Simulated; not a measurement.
Program: an electronic-structure code.

Input file:

```yaml
crystal:
  periodic: [false, false, false]
  atoms:
    - { symbol: Ge, position_ang: [-0.013882, 0.012354, -0.063276] }
    - { symbol: F, position_ang: [0.391102, -0.216427, 1.641617] }
    - { symbol: H, position_ang: [1.335736, 0.238115, -0.797924] }
    - { symbol: H, position_ang: [-0.916026, 1.275165, -0.123903] }
    - { symbol: C, position_ang: [-0.935697, -1.602252, -0.658913] }
    - { symbol: H, position_ang: [-1.856645, -1.756953, -0.064473] }
    - { symbol: H, position_ang: [-1.212455, -1.506392, -1.728018] }
    - { symbol: H, position_ang: [-0.277133, -2.483909, -0.538609] }
basis:
  gaussian: { orbitals: def2-SVP }
hamiltonian:
  xc: pbe
  dispersion: d4
md:
  timestep: 0.5
  n_steps: 25
  ensemble: nvt_nose_hoover
  temperature: 400.0
  initial_velocities: maxwell_boltzmann
  seed: 35279
  nose_hoover: { tau: 100.0, chain_length: 1 }
  masses: [{ species: Ge, mass: 0.0 }]
```

Run as:

```bash
$ dft run input.yaml --threads 1 --pin off --max-ram 2048MiB --backend cpu --events-out ev --progress --plain --runs-dir out
```

What happens when this is run?

The program refused the input.

```
Error: invalid value for `md.masses[].mass`: must be finite and > 0; got 0 u
```

Time and hardware: the PBE-D4/def2-SVP dynamics run behind this (8 atoms in its input) lasted 0.03 s of wall time on one thread of Arm Neoverse V1. The host was shared with other jobs. The program was a development build.
